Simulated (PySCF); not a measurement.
This PySCF input asks for the NMR shieldings of bromofluoroform, CBrF$_{3}$; the geometry comes from GFN2-xTB.

```python
import basis_set_exchange as bse
import numpy as np
from pyscf import gto, dft
from pyscf.prop import nmr

atoms = """
F    -0.581937   -0.607784   -1.074653
C    -0.114565    0.005105   -0.004643
F    -0.600989   -0.582544    1.070966
F    -0.517019    1.260714   -0.022965
Br    1.823131   -0.072639    0.014110
"""
names = dict.fromkeys(["F", "C", "Br"], "pcSseg-1")
basis = {el: gto.basis.parse(bse.get_basis(n, elements=[el], fmt="nwchem")) for el, n in names.items()}
mol = gto.M(atom=atoms, basis=basis, charge=0, verbose=0)
mf = dft.RKS(mol, xc="PBE0")
mf.grids.level = 2
mf.grids.alignment = dft.numint.BLKSIZE   # the property module wants whole blocks of grid points
mf.conv_tol = 1e-9
mf.kernel()

calc = nmr.RKS(mf)   # GIAO
C = mf.mo_coeff
Co = C[:, mf.mo_occ > 0]
resp = mf.gen_response(singlet=True, hermi=2)
def vind(x):   # induced exchange potential for any number of trial vectors
    d = np.einsum("pi,xij,qj->xpq", C, 2 * x.reshape(-1, C.shape[1], Co.shape[1]), Co, optimize=True)
    return np.einsum("xpq,pi,qj->xij", resp(d - d.transpose(0, 2, 1)), C, Co, optimize=True).ravel()
mo1, _ = nmr.rhf.solve_mo1(calc, with_cphf=vind)
sigma = calc.kernel(mo1)
for i, s in enumerate(sigma):   # ppm
    w = np.linalg.eigvalsh((s + s.T) / 2)
    print("%2d %-2s iso %8.1f  s11 %8.1f  s22 %8.1f  s33 %8.1f" % (i, mol.atom_pure_symbol(i), w.mean(), *w))
```

**Question.** Give the expected output.

**Answer.** 
```
 0 F  iso    197.2  s11    142.5  s22    143.1  s33    306.1
 1 C  iso     43.6  s11     36.5  s22     36.6  s33     57.8
 2 F  iso    197.2  s11    142.5  s22    143.1  s33    306.0
 3 F  iso    197.2  s11    142.5  s22    143.2  s33    306.0
 4 Br iso   1707.9  s11   1067.0  s22   1067.6  s33   2989.2
```

These numbers come from an equivalent density-fitted implementation of the same equations, which agrees with the script to about 0.01 ppm for H and up to a few tenths of a ppm for heavy atoms, so last digits may differ.

Relativistic effects, spin–orbit coupling among them, are left out; they matter for Br and for the light atoms bonded to it.

Size and cost of the density-fitted run: 109 basis functions, 7.3 s wall time on 1 thread of an Arm Neoverse V1, shared host; peak memory 0.5 GiB.
